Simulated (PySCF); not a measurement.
## Substituent effects on chemical shifts

Parent skeleton `[CH:1]#[C:2][SiH:3]1[CH:4]=[CH:5][SiH2:6][O:7]1`; one hydrogen on atom 5 is replaced by X. Hydrogens on one atom are averaged.

Computed data (PySCF): GIAO PBE0/pcSseg-1 shieldings, coordinates at the GFN2-xTB level. Non-relativistic, one conformer, isolated molecule.

References, each an isolated molecule treated in the same way: TMS for ¹³C (186.93 ppm) and ²⁹Si (349.16 ppm) and ¹H (31.72 ppm); ¹⁷O (336.08 ppm) vs H2O.

Known members:
```
    X     C1    C2    Si3     C4     C5    Si6    O7  H(C1)  H(Si3)
CH2OH  102.4  89.4  -24.5  144.8  182.5  -16.6  32.5   2.00    5.38
```

Four more derivatives gave (δ, ppm):
| compound | C1 | C2 | Si3 | C4 | C5 | Si6 | O7 | H(C1) | H(Si3) |
| --- | --- | --- | --- | --- | --- | --- | --- | --- | --- |
| 1 | 101.9 | 89.6 | -39.1 | 130.1 | 171.0 | -53.5 | 56.8 | 1.98 | 5.40 |
| 2 | 102.3 | 89.8 | -24.8 | 129.6 | 172.0 | -15.9 | 35.2 | 2.00 | 5.43 |
| 3 | 103.7 | 88.1 | -24.9 | 164.2 | 172.4 | -11.5 | 36.6 | 2.08 | 5.49 |
| 4 | 102.2 | 89.7 | -23.1 | 141.5 | 183.5 | -14.5 | 34.2 | 1.99 | 5.43 |

Question: Their substituents are COCH3, OCHO, SCH3, iPr. Which is which?

Answer: 1: X = OCHO (C#C[Si@H]1C=C(OC=O)[SiH2]O1); 2: X = SCH3 (C#C[Si@@H]1C=C(SC)[SiH2]O1); 3: X = COCH3 (C#C[Si@H]1C=C(C(C)=O)[SiH2]O1); 4: X = iPr (C#C[Si@H]1C=C(C(C)C)[SiH2]O1).

Experimental scales use liquid or dissolved standards, which lie at an offset from isolated H2O (liquid H2O: subtract about 36 ppm).

Cost: 5 timed runs behind this (PBE0/pcSseg-1 NMR shielding; inputs of 16 to 22 atoms) took 38 s to 1.7 min of wall time each (median 52 s), on one thread of Arm Neoverse N1 or Arm Neoverse V2. The hosts were shared with other jobs.
